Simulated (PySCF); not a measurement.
**Computed properties of BI2, SMILES I[B]I**

BI2, SMILES I[B]I (connectivity only; charge and spin as stated), charge +1, multiplicity 1. The structure is a stationary point at ωB97X-D3(BJ)/def2-TZVP. The multiplicity is an assumed one; other spin states were not compared. The isomer is the one that the SMILES or the coordinates give; other isomers of the formula were not compared. The def2 effective core potentials stand for the cores of I; spin–orbit coupling is left out. Other conformers were not sampled. All values are computed for the isolated molecule unless a solvent is named; none is compared with measurement here.

**Structure.** The optimised structure has D∞h symmetry. All 4 harmonic modes at ωB97X-D3(BJ)/def2-TZVP (PySCF) are real, so it is a minimum. With heavy atoms numbered as in [I:1][B:2][I:3], the shortest bond between them is I1–B2 at 1.962 Å and the longest B2–I3 at 1.962 Å.

**Vibrations.** The strongest infrared lines (harmonic, unscaled, degenerate partners summed) lie at 1120 cm⁻¹ (626 km/mol, B 96 %), 236 cm⁻¹ (2 km/mol, the degenerate bend, B 96 %). The softest mode, the infrared-silent symmetric stretch, is at 235 cm⁻¹ and the zero-point energy is 2.6 kcal/mol.

**Electronic structure.** r2SCAN/def2-TZVPD (PySCF) places the frontier levels at -12.97 and -8.44 eV, a gap of 4.53 eV and a mean polarisability of 73.9 bohr³.

**Excitations.** TDA-PBE0/def2-SVPD (PySCF) has S1 at 4.32 eV (287 nm, f = 0.000, dark); the most intense of the 10 singlets computed lies at 6.43 eV (f = 1.07). Strengths of degenerate partners are summed. T1 (TDA) is at 3.87 eV, 0.45 eV under S1. No vertical singlet excitation falls in the visible range (under 3.1 eV).
